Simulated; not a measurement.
Polarisability of the californium ion Cf3+, [Rn] 5f9, at imaginary frequency. All-electron calculation, scalar-relativistic Kohn-Sham, exchange-only LDA, spin-polarised, spherical densities, finite nucleus; open shells are filled with parallel spins first (spin-orbit coupling, left out, can overturn this in heavy ions); Fermi nuclear charge, rms radius 5.84 fm (estimated from 0.836 A^(1/3) + 0.57 fm). Program: a radial shooting solver on a logarithmic mesh with Libxc functionals. Response by self-consistent Sternheimer equations with the Hartree and adiabatic exchange-only LDA kernel, the relativistic mass of each level held fixed and spin-orbit coupling left out.

w (hartree),alpha1(iw) (bohr^3)
0.00266,7.820
0.0143,7.817
0.0360,7.802
0.0697,7.752
0.118,7.634
0.186,7.402
0.280,7.016
0.413,6.456
0.605,5.709
0.892,4.742
1.35,3.565
2.12,2.324
3.59,1.246
6.94,0.4923
17.5,0.1123

Static values: alpha1 = 7.820 bohr^3 (1.159 angstrom^3; uncoupled 17.31). C6 = 55.76, triple-dipole C9 = 292.2 atomic units. One-pole (London) frequency 4 C6 / (3 alpha1^2) = 1.216 hartree, against 1.088 for minus the highest occupied eigenvalue.

Run time: the calculation behind this took 4.9 s (wall time) on one thread (processor not recorded).
